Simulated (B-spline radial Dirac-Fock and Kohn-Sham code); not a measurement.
## X-ray emission lines of Bk³⁴⁺

System: the Bk³⁴⁺ ion, configuration 1s2 2s2 2p6 3s2 3p6 3d10 4s2 4p6 4d10 4f14 5s2 5p1.

These are calculated numbers from a B-spline atomic structure program; the model is ΔSCF Dirac-Fock with Breit, self-energy and vacuum polarisation, finite nucleus, configuration average. A line energy is the difference of two single-hole energies; the list is a selection of electric-dipole transitions between resolved j subshells. Correlation and solid-state effects are left out.

```tsv
line	energy (keV)	wavelength (Å)
Kβ2'	130.393	0.095085
Kβ2''	130.070	0.095321
Kβ1	126.614	0.097923
Kβ3	125.446	0.098835
Kα1	112.133	0.11057
Kα2	107.193	0.11566
Lγ3	24.093	0.51461
Lγ2	23.771	0.52159
Lγ1	23.493	0.52774
Lγ5	22.690	0.54642
Lβ3	20.314	0.61034
Lβ1	20.045	0.61854
```
